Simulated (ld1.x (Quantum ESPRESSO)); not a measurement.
ruthenium: excitation energies, all-electron against PAW

* Element: Ru
* Generator: ld1.x (Quantum ESPRESSO) 7.5
* Type: PAW
* Functional: PBE
* Relativity: scalar-relativistic
* Frozen core: [Ar] 3d10
* Valence charge: 16
* Reference configuration: 4s2 4p6 4d8 5s0 5p0
* Partial waves: 4s (bound): rcut 1.35, rcutus 1.45 bohr; 5s (bound, empty): rcut 1.35, rcutus 1.45 bohr; 4p (bound): rcut 1.50, rcutus 1.65 bohr; 5p (bound, empty): rcut 1.50, rcutus 1.65 bohr; 4d (bound): rcut 1.95, rcutus 2.25 bohr; 4d channel at 4.35 Ry: rcut 1.95, rcutus 2.25 bohr
* Local potential: all-electron potential smoothed inside 1.80 bohr (lloc = -1)
* Core correction: Bessel-smoothed model core inside 0.70 bohr
* Augmentation charge: BESSEL, radius 1.45 bohr

Energies are relative to the spin-unpolarised reference configuration 4s2 4p6 4d8 5s0 5p0; without spin polarisation the order of configurations can differ from experiment.

Its overlap operator is not positive definite in a basis up to 400 Ry (lowest eigenvalue s -10.37), so the file is unfit for use: the generalised eigenproblem breaks down once the basis is large enough, and its test numbers describe a broken file.

| valence configuration | charge | ΔE all-electron (eV) | error AE − PS (meV) |
| --- | --- | --- | --- |
| 4s2 4p6 4d7 5s1 5p0 | 0 | 0.333 | +3.3 |
| 4s2 4p6 4d7 5s0 5p0 | +1 | 7.625 | +3.6 |
| 4s2 4p6 4d6 5s0 5p0 | +2 | 25.811 | +16 |
| 4s2 4p6 4d6 5s2 5p0 | 0 | 2.033 | +8.0 |
| 4s2 4p6 4d6 5s1 5p0 | +1 | 10.445 | +11 |
| 4s2 4p6 4d7 5s0 5p1 | 0 | 3.794 | +4.2 |
| 4s2 4p5 4d7 5s1 5p0 | +1 | 52.723 | -9.8 |

Levels in the configuration 4s2 4p6 4d6 5s2 5p0:

| level | all-electron (eV) | pseudo (eV) |
| --- | --- | --- |
| 4s | -79.705 | -79.679 |
| 4p | -49.597 | -49.586 |
| 4d | -7.670 | -7.665 |
| 5s | -5.187 | -5.184 |

The ghost test of this file was not conclusive.

Run time: the run behind this needed 1.8 s on one thread (processor not recorded).
